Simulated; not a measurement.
Species: Th. Configuration: [Rn] 6d2 7s1.75 7p0.25 (fractional occupations, a model configuration). Method: scalar-relativistic Kohn-Sham, SCAN, spin-unpolarised, spherical densities, finite nucleus; meta-GGA in the generalised Kohn-Sham scheme; Fermi nuclear charge, rms radius 5.7848 fm; computed with a radial shooting solver on a logarithmic mesh with Libxc functionals.

Local quantities along the radius. ELF = 1/(1 + alpha^2) is the electron localisation function; alpha = (tau - tau_W)/tau_unif compares the Pauli kinetic energy density with that of the uniform gas. tau is taken from the large components.

r (bohr),ELF,alpha
0.0007769,1.000,0.01953
0.000919,1.000,0.02069
0.001087,1.000,0.02213
0.001286,0.999,0.02394
0.001509,0.999,0.02610
0.001785,0.999,0.02899
0.002112,0.999,0.03273
0.002478,0.999,0.03741
0.002932,0.998,0.04396
0.003468,0.997,0.05296
0.004102,0.996,0.06565
0.004814,0.993,0.08301
0.005695,0.988,0.1100
0.006736,0.978,0.1517
0.007905,0.956,0.2140
0.009352,0.908,0.3190
0.01106,0.807,0.4886
0.01309,0.642,0.7466
0.01536,0.469,1.064
0.01817,0.355,1.348
0.02149,0.342,1.387
0.02522,0.422,1.170
0.02983,0.569,0.8712
0.03529,0.695,0.6627
0.04174,0.744,0.5863
0.04899,0.707,0.6436
0.05795,0.566,0.8752
0.06855,0.397,1.233
0.08044,0.354,1.350
0.09516,0.474,1.054
0.1126,0.648,0.7377
0.1332,0.708,0.6417
0.1563,0.609,0.8008
0.1848,0.374,1.294
0.2187,0.312,1.484
0.2566,0.499,1.002
0.3035,0.691,0.6680
0.3591,0.705,0.6475
0.4248,0.546,0.9119
0.4985,0.348,1.369
0.5897,0.362,1.328
0.6975,0.577,0.8561
0.8186,0.663,0.7130
0.9683,0.531,0.9403
1.145,0.377,1.284
1.355,0.386,1.260
1.59,0.521,0.9588
1.881,0.631,0.7647
2.225,0.483,1.034
2.611,0.347,1.373
3.089,0.260,1.688
3.654,0.315,1.475
4.322,0.391,1.249
5.072,0.391,1.249
6,0.267,1.656
7.098,0.090,3.178
8.329,0.021,6.812
9.853,0.004,14.90
11.66,0.001,28.90
13.79,0.000,53.62
16.18,0.000,109.9

On this mesh the ELF has minima near r = 0.021, 0.080, 0.22, 0.50, 1.1, 3.1 bohr, which separate the shells, and maxima near 0.042 (0.74), 0.13 (0.71), 0.36 (0.70), 0.82 (0.66), 1.9 (0.63), 5.1 (0.39).

Cost: the run behind this took 0.21 s on one thread (processor not recorded).
